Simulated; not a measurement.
Compare A (`C=C1C[Si]1(O)Cl`) with its isomer B (`C=C=C(Cl)O[SiH3]`).

Computed with an electronic-structure code on PBE0-D4/def2-TZVP structures; ΔE is electronic, products minus reactants. CCSD(T)/CBS adds triple-zeta CCSD(T) − MP2 to the extrapolated MP2 energy (def2 sets, frozen cores). Functionals use def2-TZVPP. B3LYP here is the variant with VWN-RPA as its local correlation; programs differ in this. Each species was taken in one conformer, which may not be the lowest.

A:

```xyz
11

C     1.8715   -0.7147   -0.0542
C     0.6536   -0.2080   -0.0827
C    -0.4814   -0.1910   -1.1451
Si   -0.8357    0.6448    0.4354
O    -1.9412    0.0166    1.4510
Cl   -0.8234    2.6839    0.5704
H     2.2873   -1.2580   -0.9005
H     2.5074   -0.6073    0.8190
H    -0.2761    0.3822   -2.0484
H    -0.9296   -1.1600   -1.3651
H    -2.0325    0.4114    2.3201
```

B:

```xyz
11

C    -2.447   -0.939    0.982
C    -1.417   -0.277    0.549
C    -0.400    0.405    0.109
Cl   -0.074    1.992    0.759
O     0.436   -0.004   -0.853
Si    2.079    0.280   -0.937
H    -2.376   -1.605    1.839
H    -3.419   -0.854    0.503
H     2.715   -0.001    0.373
H     2.544   -0.671   -1.970
H     2.358    1.673   -1.355
```

Problem. Which is lower in electronic energy at CCSD(T)/CBS, and by how much? (Best estimate.)

Solution. The program gave: A, by 228.9 kJ/mol.

Problem. Give E(B) − E(A) in kJ/mol with PBE-D4, PBE0-D4, ωB97M-V, CCSD/def2-TZVPP, B3LYP-D4, r2SCAN-D4, MP2/def2-TZVPP. (Estimate.)

Solution. Computed: PBE-D4 214.6, PBE0-D4 229.2, ωB97M-V 226.7, CCSD/def2-TZVPP 223.5, B3LYP-D4 204.4, r2SCAN-D4 225.0, MP2/def2-TZVPP 238.6. None reverses the order clearly.

Largest T1 diagnostic: 0.012.

From PBE to PBE0 (25 % exact exchange), in def2-TZVPP and without D4, E(B) − E(A) moves by +14.8 kJ/mol. In def2-TZVPP, CCSD(T) changes the Hartree–Fock value by +14.1 kJ/mol (the triples alone add −1.9 kJ/mol) and MP2 changes it by +31.1 kJ/mol.

Wall times of runs on species here (11 atoms): PBE-D4/def2-TZVPP single point (2 runs), 2.5 to 3.3 s each; r2SCAN-D4/def2-TZVPP single point (2 runs), 4.6 to 6.5 s each; B3LYP-D4/def2-TZVPP single point (2 runs), 5 to 7 s each; wB97M-V/def2-TZVPP single point (2 runs), 12 to 16 s each; PBE0-D4/def2-TZVP relaxation (2 runs), 90 s to 2.2 min each; CCSD(T)/def2-TZVPP single point (2 runs), 3.6 to 4.6 min each. They ran on 4 threads of Arm Neoverse V1 or Arm Neoverse V2. The hosts were shared, and the program was a development build.
